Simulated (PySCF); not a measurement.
The aim was a calculation of sulfur dioxide (O2S), singlet, at a GFN2-xTB geometry with HF/3-21G in PySCF.

The PySCF input:
```python
from pyscf import gto, scf

mol = gto.M(
    atom='''
S     0.01393578   -0.00400644    0.37782868
O    -0.03321683    1.22242899   -0.36419754
O     0.01135862   -0.36712934    0.14704213
''',
    basis='3-21g',
    verbose=4,
)

mf = scf.RHF(mol)
mf.kernel()
```

Output, abridged:

```
PySCF version 2.14.0

[INPUT] verbose = 4
[INPUT] num. atoms = 3
[INPUT] num. electrons = 32
[INPUT] charge = 0
[INPUT] spin (= nelec alpha-beta = 2S) = 0
[INPUT] symmetry False subgroup None
[INPUT] Mole.unit = angstrom
[INPUT] Symbol           X                Y                Z      unit          X                Y                Z       unit  Magmom
[INPUT]  1 S      0.013935780000  -0.004006440000   0.377828680000 AA    0.026334807532  -0.007571074335   0.713992727206 Bohr   0.0
[INPUT]  2 O     -0.033216830000   1.222428990000  -0.364197540000 AA   -0.062770711426   2.310055997829  -0.688233605840 Bohr   0.0
[INPUT]  3 O      0.011358620000  -0.367129340000   0.147042130000 AA    0.021464680953  -0.693773904892   0.277869354473 Bohr   0.0

nuclear repulsion = 224.929183815604
number of shells = 17
number of NR pGTOs = 57
number of NR cGTOs = 31
basis = 3-21g
ecp = {}

******** <class 'pyscf.scf.hf.RHF'> ********
method = RHF
initial guess = minao
damping factor = 0
level_shift factor = 0
DIIS = <class 'pyscf.scf.diis.CDIIS'>
diis_start_cycle = 1
diis_space = 8
diis_damp = 0
SCF conv_tol = 1e-09
SCF conv_tol_grad = None
SCF max_cycles = 50
direct_scf = True
direct_scf_tol = 1e-13
Set gradient conv threshold to 3.16228e-05
Initial guess from minao.
init E= -541.916457101318
  HOMO = -0.153692084678526  LUMO = 0.155415310537346  gap/eV = 8.41124
cycle= 1 E= -523.298130045237  delta_E= 18.6  |g|= 0.977  |ddm|= 5.27
  HOMO = -0.166079626047804  LUMO = 0.181232081312499  gap/eV = 9.45083
cycle= 2 E= -523.410622264058  delta_E= -0.112  |g|= 0.392  |ddm|= 1.79
  HOMO = -0.247770935523043  LUMO = 0.201073708158986  gap/eV = 12.21368
cycle= 3 E= -523.434553730063  delta_E= -0.0239  |g|= 0.0923  |ddm|=  0.5
  HOMO = -0.237714769217163  LUMO = 0.196003859425393  gap/eV = 11.80209
cycle= 4 E= -523.436408437615  delta_E= -0.00185  |g|= 0.015  |ddm|= 0.169
  HOMO = -0.240634773194468  LUMO = 0.196099969362139  gap/eV = 11.88416
cycle= 5 E= -523.436558845689  delta_E= -0.00015  |g|= 0.00409  |ddm|= 0.0635
  HOMO = -0.240638847040897  LUMO = 0.195935399774824  gap/eV = 11.87979
cycle= 6 E= -523.436573644991  delta_E= -1.48e-05  |g|= 0.000912  |ddm|= 0.0219
  HOMO = -0.240704233836387  LUMO = 0.195876808933252  gap/eV = 11.87998
cycle= 7 E= -523.436574321249  delta_E= -6.76e-07  |g|= 0.000197  |ddm|= 0.00466
  HOMO = -0.240649356520195  LUMO = 0.195897464935372  gap/eV = 11.87904
cycle= 8 E= -523.436574345854  delta_E= -2.46e-08  |g|= 5.53e-05  |ddm|= 0.000824
  HOMO = -0.240647158993328  LUMO = 0.195892810322044  gap/eV = 11.87886
cycle= 9 E= -523.43657434858  delta_E= -2.73e-09  |g|= 1.27e-05  |ddm|= 0.000336
  HOMO = -0.240646020417671  LUMO = 0.195893137277005  gap/eV = 11.87884
cycle= 10 E= -523.43657434873  delta_E= -1.49e-10  |g|= 2.54e-06  |ddm|= 7.72e-05
  HOMO = -0.240646205179918  LUMO = 0.195893359464204  gap/eV = 11.87885
Extra cycle  E= -523.436574348734  delta_E= -3.87e-12  |g|= 1.16e-06  |ddm|= 7.95e-06
converged SCF energy = -523.436574348734
```

**Question.** Find the mistake and give the fix.

**Answer.** Atom 3 was placed far too close to atom 1. The run ends without an error, but with the wrong result: -523.43657 Eh against -544.24874 Eh for the correct input (20.81 Eh). Signs: nuclear repulsion 224.93 Eh in place of 108.35 Eh. Mend: move it back to a bonding distance.
```diff
-O     0.01135862   -0.36712934    0.14704213
+O     0.00534526   -1.21441610   -0.39145982
 ''',
```
